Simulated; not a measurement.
Species: Ts I. Configuration: [Rn] 5f14 6d10 7s2 7p5 (a chosen configuration; the ground configuration is not known).

Calculated with a radial shooting solver on a logarithmic mesh with Libxc functionals: scalar-relativistic Kohn-Sham, PBE, spin-polarised, spherical densities, point nucleus; open shells are filled with parallel spins first (spin-orbit coupling, left out, can overturn this in heavy ions).

Energy parts (eV):
total: -1447236.50
kinetic: 2073629.89
electron-nucleus: -4003476.17
Hartree: 502966.06
exchange-correlation: -20356.29

Orbitals (lengths in bohr, moments of r in powers of bohr; <r^-3> diverges for s and p1/2; r(max) is where P^2 peaks):
orbital,occ.,eigenvalue (eV),<r^-3>,r(max)
1s up,1,-220263.1,-,0.004490
1s down,1,-220263.1,-,0.004490
2s up,1,-45967.14,-,0.03082
2s down,1,-45967.13,-,0.03082
2p up,3,-32805.79,145100,0.02997
2p down,3,-32805.78,145100,0.02997
3s up,1,-12449.45,-,0.09057
3s down,1,-12449.45,-,0.09057
3p up,3,-8972.409,39000,0.1018
3p down,3,-8972.403,39000,0.1018
3d up,5,-7157.720,3161,0.08484
3d down,5,-7157.714,3161,0.08484
4s up,1,-3648.677,-,0.2017
4s down,1,-3648.668,-,0.2017
4p up,3,-2531.087,11550,0.2319
4p down,3,-2531.079,11550,0.2319
4d up,5,-1842.305,888.1,0.2352
4d down,5,-1842.296,888.2,0.2352
4f up,7,-1227.474,208.4,0.1974
4f down,7,-1227.465,208.4,0.1974
5s up,1,-1000.389,-,0.4001
5s down,1,-1000.373,-,0.4001
5p up,3,-625.6009,3416,0.4685
5p down,3,-625.5865,3416,0.4685
5d up,5,-370.1586,235.9,0.5138
5d down,5,-370.1407,235.9,0.5138
5f up,7,-139.8185,43.03,0.5556
5f down,7,-139.7942,43.04,0.5556
6s up,1,-210.0969,-,0.7770
6s down,1,-210.0560,-,0.7770
6p up,3,-102.8711,773.3,0.9543
6p down,3,-102.8356,773.3,0.9544
6d up,5,-31.1028,37.09,1.180
6d down,5,-30.9888,37.28,1.180
7s up,1,-25.4204,-,1.660
7s down,1,-25.0663,-,1.655
7p up,3,-6.3865,78.80,2.378
7p down,2,-5.8456,78.49,2.372

The highest occupied level is 7p down at -5.846 eV. The density falls to 0.001 e/bohr^3 at r = 4.86 bohr. Spin moment in Bohr magnetons: 1. Summed over all electrons, <r^2> = 97.54 bohr^2, which gives a Langevin (diamagnetic) susceptibility term of -77.3 x 10^-6 cm^3/mol.

Cost: the run behind this took 0.44 s on one thread (processor not recorded).
